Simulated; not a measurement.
The numbers below are computed, except where a source is named.
Species: Md4.5+. Configuration: [Xe] 4f14 5d10 5f(up 6, down 6) 6p6 6s(up 0.25, down 0.25) (fractional occupations, a model configuration).

Code: a radial shooting solver on a logarithmic mesh with Libxc functionals. Model: scalar-relativistic Kohn-Sham, PBEsol, spin-polarised, spherical densities, point nucleus.

Energy parts (eV):
total: -969767.44
kinetic: 1199144.70
electron-nucleus: -2504450.99
Hartree: 350541.48
exchange-correlation: -15002.63

Orbitals (lengths in bohr, moments of r in powers of bohr; r(max) is where P^2 peaks):
orbital,occ.,eigenvalue (eV),<r>,<1/r>,r(max)
1s,2,-146704.6,0.01177,148.1,0.006743
2s,2,-28509.16,0.04939,34.90,0.04144
2p,6,-22748.85,0.04751,27.26,0.03660
3s,2,-7444.772,0.1279,12.70,0.1182
3p,6,-5881.641,0.1346,10.60,0.1237
3d,10,-4732.481,0.1231,9.711,0.1016
4s,2,-2035.196,0.2744,5.562,0.2623
4p,6,-1527.569,0.3004,4.738,0.2855
4d,10,-1089.760,0.3103,4.272,0.2880
4f,14,-649.6896,0.2995,3.932,0.2457
5s,2,-512.3518,0.5549,2.581,0.5322
5p,6,-349.0227,0.6316,2.179,0.5981
5d,10,-198.1400,0.7271,1.834,0.6657
6s,0.5,-115.9112,1.195,1.115,1.105
6p,6,-75.9883,1.469,0.8804,1.331
5f,12,-60.2142,0.9956,1.317,0.7961

The highest occupied level is 5f at -60.214 eV. The density falls to 0.001 e/bohr^3 at r = 3.08 bohr. Summed over all electrons, <r^2> = 42.47 bohr^2, which gives a Langevin (diamagnetic) susceptibility term of -33.6 x 10^-6 cm^3/mol.

Run on one thread of a shared host, so times are rough (Intel(R) Xeon(R) Platinum 8375C CPU @ 2.90GHz): 0.38 s of CPU time, 0.39 s wall, 15 iterations on 2503 mesh points.
